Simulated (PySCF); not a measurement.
Spectra and structures to be paired. Computed, not measured: TDDFT CAM-B3LYP/def2-SVPD, vertical, gas phase, core orbitals frozen in the response, def2 core potentials past Kr in PySCF 2.14.0, density-fitted response routines. Geometries: PBE0-D3(BJ)/def2-SVP; one conformer of each isolated species. Triplets are in the Tamm–Dancoff approximation. Atoms past krypton carry core potentials; spin–orbit coupling is left out.

A. `C[S][Ag]<-[C-]#[O+]`
B. `C=C(C)C=[Se]`
C. `CC(C)=[O]->[Ga]([Cl])([Cl])[Cl]`
D. `FP=[Si](F)F`
E. `C[C](=S)[GeH2][NH][SiH3]`

Lowest singlet levels (six at most, fewer where fewer were computed) with oscillator strengths:

1. 567 nm (f 0.000); 252 nm (f 0.000); 226 nm (f 0.097); 213 nm (f 0.107); 206 nm (f 0.007); 205 nm (f 0.109); T1 1.70 eV
2. 667 nm (f 0.000); 281 nm (f 0.473); 219 nm (f 0.005); 212 nm (f 0.014); 209 nm (f 0.050); 208 nm (f 0.038)
3. 401 nm (f 0.007); 316 nm (f 0.027); 271 nm (f 0.060); 217 nm (f 0.045); 197 nm (f 0.031); 183 nm (f 0.509); T1 2.49 eV
4. 415 nm (f 0.000); 360 nm (f 0.100); 324 nm (f 0.029); 321 nm (f 0.013); 265 nm (f 0.038); 235 nm (f 0.004); T1 2.93 eV
5. 245 nm (f 0.000); 202 nm (f 0.003); 196 nm (f 0.022); 194 nm (f 0.003); 189 nm (f 0.000); 189 nm (f 0.006); T1 4.60 eV

Question: Which spectrum belongs to which structure?

Answer: 1 = E, 2 = B, 3 = D, 4 = A, 5 = C.
- A: S1 at 2.99 eV, HOMO→LUMO (97%); for S1 the Löwdin share of silver is 8% in HOMO and 24% in LUMO; HOMO -7.01 and LUMO -1.50 eV.
- B: S1 at 1.86 eV, HOMO→LUMO (98%); Löwdin shares by element: HOMO selenium 78%, carbon 14% or more; LUMO carbon 55% or more, selenium 37%; HOMO -7.49 and LUMO -1.84 eV; point group Cs, 1 of its 6 listed states under f = 0.0005.
- C: S1 at 5.06 eV, HOMO-6→LUMO (39%), HOMO-5→LUMO (39%), HOMO-8→LUMO (14%); Löwdin shares by element: HOMO chlorine 98%; LUMO carbon 58%, oxygen 27% (atoms not listed hold the other 16%); HOMO -9.93 and LUMO -1.37 eV.
- D: S1 at 3.09 eV, HOMO→LUMO (81%), HOMO→LUMO+2 (17%); Löwdin shares by element: HOMO phosphorus 52%, silicon 28%, fluorine 12% or more; LUMO silicon 40%, phosphorus 38%, fluorine 18% or more; HOMO -8.16 and LUMO -1.12 eV; point group Cs.
- E: S1 at 2.19 eV, HOMO→LUMO (97%); S1 has the pattern of n→π* at C=S; HOMO -7.61 and LUMO -1.27 eV.
A and D have S1 within 0.11 eV of each other; their strongest listed levels stand at 3.44 eV (f 0.100) and 6.79 eV (f 0.509).

Time and hardware: 5 timed runs behind this (TDDFT CAM-B3LYP/def2-SVPD; inputs of 5 to 15 atoms) took 19 s to 4.7 min of wall time each (median 1.8 min), on one thread of various AMD EPYC, Arm Neoverse and Intel Xeon processors (where recorded). Some hosts were shared, so the times are rough.
